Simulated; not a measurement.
## Match the barriers

Saddle point of C2H7FSn, closed shell (CH₃FSn ([CH3][Sn][F]) + CH₄ → C₂H₆Sn ([CH3][Sn][CH3]) + HF; bonds formed: Sn1–C5, F2–H3; bonds broken: Sn1–F2, H3–C5), PBE0-D4/def2-TZVP structure:

```
11
angstrom
Sn 1.2366 -0.3013 -0.7985
F -0.3554 -1.9358 -0.6130
H -0.7646 -0.9228 -0.7859
C 1.1699 0.0098 1.3615
C -0.9874 0.5062 -1.0668
H 1.2211 1.0815 1.5785
H 0.2453 -0.3890 1.7823
H 2.0217 -0.4719 1.8465
H -1.8985 0.3378 -0.4760
H -0.6287 1.4803 -0.7112
H -1.2599 0.6053 -2.1174
```

Computed with an electronic-structure code (basis: def2-TZVPP, with def2-QZVPP for the basis limit); correlated methods freeze the cores. Filled d shells of the heavier atoms are correlated. Core potentials replace the inner electrons of the atoms past krypton. The def2 sets are not built for correlating such inner shells, so the correlated values are less sure here. B3LYP uses VWN-RPA correlation. Extrapolation: Hartree–Fock as exp(−7.88 √X), correlation as X^−2.97. Four methods, as single points on the PBE0-D4 structures, gave these electronic barriers from the start structure: 132.5, 147.4, 160.2, 216.4 kJ/mol.

(1) The methods were, in alphabetical order, B3LYP-D4, HF, MP2, PBE-D4. Which gave which? (Judge from chemistry; the calculation decides.)

T1 diagnostic: at most 0.014. The start structure is not quite a true minimum (one mode of 28i cm⁻¹).

Results:

(1) By the calculation: PBE-D4 132.5; MP2 147.4; B3LYP-D4 160.2; HF 216.4 kJ/mol. For comparison, CCSD(T) at an estimated basis limit (MP2 extrapolated from triple and quadruple zeta, plus CCSD(T) − MP2 in triple zeta) gives 156.7 kJ/mol.

Labels in which every atom is bracketed show which atoms are joined, not bond orders.

For scale, one of the runs: CCSD(T)/def2-TZVPP, 241 basis functions, launched by `dft run in.yaml --threads 8 --pin off --events-out ev --progress --plain --max-ram 19148MiB`. Hardware: 8 CPU threads of an Intel Xeon 6975P-C, shared host. Wall time 23 s; peak host memory 5.7 GiB.
